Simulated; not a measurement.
AlMe2Br (C2H6AlBr). Total charge 0; singlet. Geometry PBE0-D4/def2-SVP; atoms count from 1.

Cartesian coordinates in Å:
```
Al 0.601 0.073 0.124
C -0.337 -1.382 1.014
H -0.684 -2.126 0.276
H -1.239 -1.012 1.531
H 0.290 -1.907 1.751
C -0.221 1.313 -1.132
H -0.972 1.938 -0.618
H -0.759 0.770 -1.928
H 0.508 1.986 -1.606
Br 2.814 0.346 0.586
```

(1) Estimate the Mulliken populations from the PBE0/def2-TZVP orbitals of the program.

(2) And the Mayer bond orders between bonded heavy atoms (over 0.3)?

Results:

(1) 
```json
{"atom": "Al1", "charge (e)": "0.61"}
{"atom": "C2", "charge (e)": "-0.61"}
{"atom": "H3", "charge (e)": "0.14"}
{"atom": "H4", "charge (e)": "0.14"}
{"atom": "H5", "charge (e)": "0.16"}
{"atom": "C6", "charge (e)": "-0.61"}
{"atom": "H7", "charge (e)": "0.14"}
{"atom": "H8", "charge (e)": "0.14"}
{"atom": "H9", "charge (e)": "0.16"}
{"atom": "Br10", "charge (e)": "-0.29"}
```
Mulliken values and Mayer orders depend strongly on the basis.

(2) Al1–C2 1.01 (1.95 Å); Al1–C6 1.01 (1.95 Å); Al1–Br10 1.13 (2.28 Å).
